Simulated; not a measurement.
Removal energies from the oganesson ion Og7+, [Rn] 5f14 6d10 7s1, by Delta-SCF beside the eigenvalue of the level emptied. Method: scalar-relativistic Kohn-Sham, LDA (Slater exchange, Perdew-Wang correlation), spin-polarised, spherical densities, finite nucleus; Fermi nuclear charge, rms radius of each element as measured or else 0.836 A^(1/3) + 0.57 fm; computed with a radial shooting solver on a logarithmic mesh with Libxc functionals. Open shells are filled with parallel spins first.

| removed from | final configuration | Delta-SCF (eV) | -eigenvalue (eV) |
|---|---|---|---|
| 7s | [Rn] 5f14 6d10 | 108.51 | 102.02 |
| 6d | [Rn] 5f14 6d9 7s1 | 121.96 | 113.71 |
| 6p | [Hg] 5f14 6p5 6d10 7s1 | 200.96 | 191.42 |
| 5f | [Rn] 5f13 6d10 7s1 | 248.88 | 235.28 |

Timing: 5 timed runs behind this took 0.36 to 0.4 s of wall time each (median 0.39 s), on one thread (processor not recorded).
